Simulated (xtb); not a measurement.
xtb input:

```bash
xtb mol.xyz --gfn 2 --ohess tight --chrg -1 --uhf 1
```
mol.xyz:
```
2

Br     0.67114332    -0.03505727    -0.02226582
H     -0.69288665    -0.01790906    -0.00533716
```

Task: Predict the final energy.

Result: -4.75190 Eh (GFN2-xTB).
